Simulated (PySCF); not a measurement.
One of the candidates below gave these computed data.

All candidates are C7H7FO.

- NMR, other nuclei: isotropic shieldings of nuclei other than C and H, by class: 172 (1 O), 341 (1 F) ppm [GIAO B97-2/pcSseg-2]
- Dipole: 1.56 D [B97-2/pcSseg-2]
- Rotational structure: rotational constants A, B, C: 4.136, 1.072, 0.880 GHz [PBE0-D3(BJ)/def2-TZVP]
- 13C NMR: chemical shifts (computed TMS as zero) by class: 166.4 (1 C), 136.6 (2 C), 128.5 (1 C), 121.5 (2 C), 106.5 (1 C) ppm [GIAO B97-2/pcSseg-2]
- 1H NMR: chemical shifts (computed TMS as zero) by class: 7.60 (2 H), 7.36 (2 H), 7.31 (1 H), 5.77 (2 H) ppm [GIAO B97-2/pcSseg-2]

Gas-phase values; electronic properties from PySCF, density fitting. Levels stand in brackets. One conformer (not necessarily the lowest) at the PBE0-D3(BJ)/def2-TZVP geometry, without solvent, vibrations or thermal averaging. Each NMR value is the plain mean over a class of atoms that symmetry, rotation or inversion makes alike.

Task: Which candidate is it?
A. `COc1cccc(F)c1`
B. `COc1ccc(F)cc1`
C. `OCc1ccc(F)cc1`
D. `OCc1ccccc1F`
E. `FCOc1ccccc1`

Result: E. It is `FCOc1ccccc1`. Numbering: `[F:1][CH2:2][O:3][c:4]1[cH:5][cH:6][cH:7][cH:8][cH:9]1`. Its formula, C7H7FO, gives 4 degrees of unsaturation: 1 ring and 3 π bonds in the structure found (Kekulé form). 7 carbons fall into 5 classes; from least to most shielded: aromatic carbon bearing oxygen [C4] (166.4 ppm), aromatic CH carbon [C6/C8] (136.6 ppm, 2 C), aromatic CH carbon [C7] (128.5 ppm), aromatic CH carbon [C5/C9] (121.5 ppm, 2 C, up to 5.1 ppm apart in this geometry), sp3 C–F carbon [C2] (106.5 ppm). Hydrogen classes from least to most shielded: 2 H on the meta carbons, C6/C8 (7.60 ppm), 2 H on the ortho carbons, C5/C9 (7.36 ppm), 1 H on the para carbon, C7 (7.31 ppm), 2 H on an sp3 C–F carbon, C2 (5.77 ppm). The other shieldings belong to: 172 ppm, aryl ether oxygen [O3]; 341 ppm, alkyl fluorine [F1]. The optimised geometry has point group C1 and is an asymmetric top.

The others, at the same levels:
- `COc1ccc(F)cc1` fails: its computed 13C shifts are 166.9 (1 C), 163.2 (1 C), 122.2 (2 C), 119.3 (2 C), 57.0 (1 C) ppm, 1H shifts are 7.20 (2 H), 7.01 (2 H), 3.73 (3 H) ppm and rotational constant A is 4.948 GHz (against 4.136 GHz).
- `COc1cccc(F)c1` fails: it has 7 carbon classes against 5; its computed 13C shifts are 174.8 (1 C), 169.5 (1 C), 137.2 (1 C), 117.9 (1 C), 111.4 (1 C), 101.9 (1 C), 57.0 (1 C) ppm, 1H shifts are 7.45 (1 H), 6.93 (1 H), 6.80 (1 H), 6.66 (1 H), 3.74 (3 H) ppm and rotational constant A is 2.843 GHz (against 4.136 GHz).
- `OCc1ccc(F)cc1` fails: its computed 13C shifts are 173.0 (1 C), 146.0 (1 C), 135.4 (2 C), 121.4 (2 C), 71.4 (1 C) ppm, 1H shifts are 7.72 (2 H), 7.26 (2 H), 4.71 (2 H), 0.48 (1 H) ppm and rotational constant A is 4.723 GHz (against 4.136 GHz).
- `OCc1ccccc1F` fails: it has 7 carbon classes against 5; its computed 13C shifts are 169.4 (1 C), 138.3 (1 C), 134.9 (1 C), 132.8 (1 C), 130.0 (1 C), 120.7 (1 C), 64.5 (1 C) ppm, 1H shifts are 7.99 (1 H), 7.50 (1 H), 7.44 (1 H), 7.20 (1 H), 4.99 (2 H), 0.21 (1 H) ppm and rotational constant A is 2.492 GHz (against 4.136 GHz).

Each candidate is one conformer, not necessarily the lowest. The conformers computed, where there is a choice (atom-mapped SMILES and torsion angles):
- `[F:1][CH2:2][O:3][c:4]1[cH:5][cH:6][cH:7][cH:8][cH:9]1`: F1–C2–O3–C4 -79°, C2–O3–C4–C5 19°
- `[CH3:1][O:2][c:3]1[cH:4][cH:5][c:6]([F:7])[cH:8][cH:9]1`: C1–O2–C3–C4 178°
- `[CH3:1][O:2][c:3]1[cH:4][cH:5][cH:6][c:7]([F:8])[cH:9]1`: C1–O2–C3–C4 179°
- `[OH:1][CH2:2][c:3]1[cH:4][cH:5][c:6]([F:7])[cH:8][cH:9]1`: O1–C2–C3–C4 41°, H–O1–C2–C3 56°
- `[OH:1][CH2:2][c:3]1[cH:4][cH:5][cH:6][cH:7][c:8]1[F:9]`: O1–C2–C3–C4 18°, H–O1–C2–C3 64°

Wall times with 16 atoms in the input: B97-2/pcSseg-2 NMR shielding (5 runs), 35 s to 3.2 min each; PBE0-D3(BJ)/def2-TZVP geometry optimisation (5 runs), 5 to 15 min each. They ran on 2 threads of various AMD EPYC and Intel Xeon processors. The times give a sense of scale, and aren't a controlled comparison. The hosts were shared with other jobs.
